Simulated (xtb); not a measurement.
xtb input (GFN2-xTB):

```bash
xtb mol.xyz --gfn 2 --sp --chrg 0 --uhf 1
```
mol.xyz:
```
14

C      2.07542733     0.84938906    -0.02470499
C      1.17813640    -0.33510109    -0.13244429
C     -0.10918838    -0.03168648    -0.84696193
C     -1.34040597    -0.05003086    -0.34138021
C     -1.75266528    -0.38767215     1.05764487
H      1.65950491     1.84162803     0.08313920
H      3.14696199     0.72976133     0.05886137
H      0.96984275    -0.74117639     0.86727997
H      1.70391315    -1.13911239    -0.66139824
H      0.00678815     0.25253439    -1.88867149
H     -2.15632028     0.20959993    -1.01024475
H     -0.90773383    -0.61346549     1.70633043
H     -2.30673478     0.44222849     1.50569983
H     -2.42404669    -1.25138892     1.06608309
```

Output:

```
           -------------------------------------------------
          |                Calculation Setup                |
           -------------------------------------------------

           -------------------------------------------------
          |                 G F N 2 - x T B                 |
           -------------------------------------------------

        Reference                      10.1021/acs.jctc.8b01176
      * Hamiltonian:
        H0-scaling (s, p, d)           1.850000    2.230000    2.230000
        zeta-weighting                 0.500000
      * Dispersion:
        s8                             2.700000
        a1                             0.520000
        a2                             5.000000
        s9                             5.000000
      * Repulsion:
        kExp                           1.500000    1.000000
        rExp                           1.000000
      * Coulomb:
        alpha                          2.000000
        third order                    shell-resolved
        anisotropic                    true
        a3                             3.000000
        a5                             4.000000
        cn-shift                       1.200000
        cn-exp                         4.000000
        max-rad                        5.000000

          ...................................................
          :                      SETUP                      :
          :.................................................:
          :  # basis functions                  29          :
          :  # atomic orbitals                  29          :
          :  # shells                           19          :
          :  # electrons                        29          :
          :  max. iterations                   250          :
          :  Hamiltonian                  GFN2-xTB          :
          :  restarted?                      false          :
          :  GBSA solvation                  false          :
          :  PC potential                    false          :
          :  electronic temp.          300.0000000     K    :
          :  accuracy                    1.0000000          :
          :  -> integral cutoff          0.2500000E+02      :
          :  -> integral neglect         0.1000000E-07      :
          :  -> SCF convergence          0.1000000E-05 Eh   :
          :  -> wf. convergence          0.1000000E-03 e    :
          :  Broyden damping             0.4000000          :
          :  net charge                          0          :
          :  unpaired electrons                  1          :
          ...................................................

 iter      E             dE          RMSdq      gap      omega  full diag
   1    -15.3978730 -0.153979E+02  0.375E+00    3.24       0.0  T
   2    -15.4224868 -0.246139E-01  0.217E+00    3.00       1.0  T
   3    -15.4224853  0.153658E-05  0.725E-01    2.96       1.0  T
   4    -15.4218317  0.653588E-03  0.393E-01    2.90       1.0  T
   5    -15.4234998 -0.166816E-02  0.672E-02    2.93       1.0  T
   6    -15.4235140 -0.141635E-04  0.349E-02    2.93       1.0  T
   7    -15.4235148 -0.788108E-06  0.298E-03    2.93       9.0  T
   8    -15.4235148 -0.192918E-07  0.130E-03    2.93      20.5  T
   9    -15.4235148 -0.770969E-09  0.246E-04    2.93     108.5  T
  10    -15.4235148 -0.115751E-09  0.919E-05    2.93     290.7  T

   *** convergence criteria satisfied after 10 iterations ***

         #    Occupation            Energy/Eh            Energy/eV
      -------------------------------------------------------------
         1        2.0000           -0.6207648             -16.8919
       ...           ...                  ...                  ...
         9        2.0000           -0.4778479             -13.0029
        10        2.0000           -0.4629670             -12.5980
        11        2.0000           -0.4508182             -12.2674
        12        2.0000           -0.4347801             -11.8310
        13        2.0000           -0.4217421             -11.4762
        14        2.0000           -0.3868592             -10.5270
        15        1.0000           -0.3031046              -8.2479 (HOMO)
        16                         -0.1952805              -5.3139 (LUMO)
        17                          0.0980997               2.6694
        18                          0.1123490               3.0572
        19                          0.1195420               3.2529
        20                          0.1358747               3.6973
       ...                                ...                  ...
        29                          0.6260339              17.0352
      -------------------------------------------------------------
                  HL-Gap            0.1078241 Eh            2.9340 eV
             Fermi-level           -0.2970872 Eh           -8.0842 eV

 SCC (total)                   0 d,  0 h,  0 min,  0.005 sec
 SCC setup                      ...        0 min,  0.000 sec (  1.573%)
 Dispersion                     ...        0 min,  0.000 sec (  1.288%)
 classical contributions        ...        0 min,  0.000 sec (  0.425%)
 integral evaluation            ...        0 min,  0.001 sec ( 13.809%)
 iterations                     ...        0 min,  0.003 sec ( 50.262%)
 molecular gradient             ...        0 min,  0.002 sec ( 30.555%)
 printout                       ...        0 min,  0.000 sec (  1.812%)

         :::::::::::::::::::::::::::::::::::::::::::::::::::::
         ::                     SUMMARY                     ::
         :::::::::::::::::::::::::::::::::::::::::::::::::::::
         :: total energy             -15.172265430114 Eh    ::
         :: gradient norm              0.016027003229 Eh/a0 ::
         :: HOMO-LUMO gap              2.934043091284 eV    ::
         ::.................................................::
         :: SCC energy               -15.423503628729 Eh    ::
         :: -> isotropic ES            0.003320895805 Eh    ::
         :: -> anisotropic ES          0.004832451358 Eh    ::
         :: -> anisotropic XC          0.012577233486 Eh    ::
         :: -> dispersion             -0.007103509380 Eh    ::
         :: repulsion energy           0.251238198615 Eh    ::
         :: add. restraining           0.000000000000 Eh    ::
         :: total charge               0.000000000000 e     ::
         :::::::::::::::::::::::::::::::::::::::::::::::::::::

           -------------------------------------------------
          |                Property Printout                |
           -------------------------------------------------

    * Orbital Energies and Occupations

         #    Occupation            Energy/Eh            Energy/eV
      -------------------------------------------------------------
         1        2.0000           -0.6207648             -16.8919
       ...           ...                  ...                  ...
         3        2.0000           -0.5860114             -15.9462
         4        2.0000           -0.5545519             -15.0901
         5        2.0000           -0.5308657             -14.4456
         6        2.0000           -0.5137340             -13.9794
         7        2.0000           -0.4919076             -13.3855
         8        2.0000           -0.4829720             -13.1423
         9        2.0000           -0.4778479             -13.0029
        10        2.0000           -0.4629670             -12.5980
        11        2.0000           -0.4508182             -12.2674
        12        2.0000           -0.4347801             -11.8310
        13        2.0000           -0.4217421             -11.4762
        14        2.0000           -0.3868592             -10.5270
        15        1.0000           -0.3031046              -8.2479 (HOMO)
        16                         -0.1952805              -5.3139 (LUMO)
        17                          0.0980997               2.6694
        18                          0.1123490               3.0572
        19                          0.1195420               3.2529
        20                          0.1358747               3.6973
        21                          0.1677755               4.5654
        22                          0.1821532               4.9566
        23                          0.2123846               5.7793
        24                          0.2403995               6.5416
        25                          0.2504111               6.8140
        26                          0.2668846               7.2623
       ...                                ...                  ...
        29                          0.6260339              17.0352
      -------------------------------------------------------------
                  HL-Gap            0.1078241 Eh            2.9340 eV
             Fermi-level           -0.2970872 Eh           -8.0842 eV

     #   Z          covCN         q      C6AA      α(0)
     1   6 C        2.833    -0.111    30.803     9.095
     2   6 C        3.803    -0.042    21.330     6.575
     3   6 C        2.889    -0.043    29.078     8.841
     4   6 C        2.885    -0.039    28.971     8.824
     5   6 C        3.752    -0.099    22.444     6.756
     6   1 H        0.925     0.031     2.577     2.511
     7   1 H        0.925     0.028     2.613     2.528
     8   1 H        0.923     0.055     2.253     2.347
     9   1 H        0.924     0.046     2.374     2.409
    10   1 H        0.925     0.028     2.611     2.527
    11   1 H        0.925     0.026     2.639     2.540
    12   1 H        0.925     0.038     2.473     2.459
    13   1 H        0.924     0.042     2.425     2.435
    14   1 H        0.924     0.040     2.447     2.446

 Mol. C6AA /au·bohr⁶  :       1586.399798
 Mol. C8AA /au·bohr⁸  :      35056.241858
 Mol. α(0) /au        :         62.293784

Wiberg/Mayer (AO) data.
largest (>0.10) Wiberg bond orders for each atom

 ---------------------------------------------------------------------------
     #   Z sym  total        # sym  WBO       # sym  WBO       # sym  WBO
 ---------------------------------------------------------------------------
     1   6 C    3.187 --     2 C    1.088     6 H    0.986     7 H    0.985
     2   6 C    3.999 --     1 C    1.088     3 C    1.012     9 H    0.948
                             8 H    0.915
     3   6 C    3.989 --     4 C    1.923     2 C    1.012    10 H    0.967
     4   6 C    3.990 --     3 C    1.923     5 C    1.039    11 H    0.967
     5   6 C    3.997 --     4 C    1.039    12 H    0.978    14 H    0.971
                            13 H    0.971
     6   1 H    0.999 --     1 C    0.986
     7   1 H    0.999 --     1 C    0.985
     8   1 H    0.994 --     2 C    0.915
     9   1 H    0.998 --     2 C    0.948
    10   1 H    0.999 --     3 C    0.967
    11   1 H    0.999 --     4 C    0.967
    12   1 H    0.999 --     5 C    0.978
    13   1 H    0.998 --     5 C    0.971
    14   1 H    0.998 --     5 C    0.971
 ---------------------------------------------------------------------------

Topologies differ in total number of bonds
Writing topology from bond orders to xtbtopo.mol

molecular dipole:
                 x           y           z       tot (Debye)
 q only:       -0.122      -0.184       0.127
   full:       -0.135      -0.200       0.164       0.741
molecular quadrupole (traceless):
                xx          xy          yy          xz          yz          zz
 q only:        0.011      -0.702      -0.266      -0.393      -0.220       0.256
  q+dip:        1.272      -1.257      -1.098      -0.648      -0.532      -0.174
   full:        0.516      -1.046      -0.596      -0.468      -0.328       0.080

           -------------------------------------------------
          | TOTAL ENERGY              -15.172265430114 Eh   |
Note: The following floating-point exceptions are signalling: IEEE_UNDERFLOW_FLAG IEEE_DENORMAL
normal termination of xtb
          | GRADIENT NORM               0.016027003229 Eh/α |
          | HOMO-LUMO GAP               2.934043091284 eV   |
           -------------------------------------------------

------------------------------------------------------------------------
------------------------------------------------------------------------
 total:
 SCF:
```
